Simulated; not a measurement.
Molecule: trifluoro(methyl)silane, CH3F3Si (charge 0, singlet). SMILES: C[Si](F)(F)F
Geometry: optimised at B3LYP-D3(BJ)/def2-TZVP.

Computed values are from the program. Valence correlation only, unless marked. UHF or UKS for open shells. No spin-orbit coupling. No relativistic terms. CBS marks a two-point X^-3 extrapolation of the correlation energy; Hartree-Fock from the larger set (for Q and 5 zeta extrapolated as (X+1)exp(-9√X)).

Q: What is the T1 diagnostic at CCSD/cc-pV(5+d)Z?

A: 0.011.

Q: What is the vertical triplet-singlet gap at CCSD(T)/CBS(aug-cc-pV(T+d)Z,aug-cc-pV(Q+d)Z)?

A: 9.37 eV.

Q: What is the dipole moment at CCSD(T)/aug-cc-pV(D+d)Z?

A: 2.41 D.

Q: What is the atomisation energy De at CCSD(T)/CBS(cc-pV(Q+d)Z,cc-pV(5+d)Z)?

A: 822.3 kcal/mol.

Q: What is the vertical ionisation energy (to the doublet) at CCSD(T)/CBS(aug-cc-pV(T+d)Z,aug-cc-pV(Q+d)Z)?

A: 13.35 eV.
